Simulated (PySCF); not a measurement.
## How methods differ on the ionisation energy of Rn⁷⁴⁺

Rn⁷⁴⁺ [Ne] 3s2 (1S) → Rn⁷⁵⁺ [Ne] 3s1 (2S), as a difference of total energies. All numbers are calculated (PySCF 2.14, scalar relativity by spin-free X2C-1e, in an uncontracted even-tempered set (17 s from 25 bohr⁻², ratio 2.5; 12 p from 33 bohr⁻², ratio 2.5; 4 d from 120 bohr⁻², ratio 2.7; 4 f from 180 bohr⁻², ratio 2.7)). Correlated levels: outer shells: 1s2 frozen; virtual orbitals above 40 to 60 times the deepest correlated orbital energy dropped. The calculations carry no spin-orbit coupling.

| method | ionisation energy (eV) |
| --- | --- |
| UHF | 10133.5 |
| MP2 (outer shells) | 10136.6 |
| SCS-MP2 (outer shells) | 10137.0 |
| CCSD (outer shells) | 10136.9 |
| CCSD(T) (outer shells) | 10136.9 |

Task: How much does correlation contribute at CCSD(T) (outer shells)?

Result: 10136.9 − (10133.5) = 3.4 eV, measured against UHF.

Breit and QED terms and the two-electron picture change are absent.

For comparison: 10120 ± 90 eV (theoretical estimate listed by NIST; NIST Atomic Spectra Database, ionization energies).
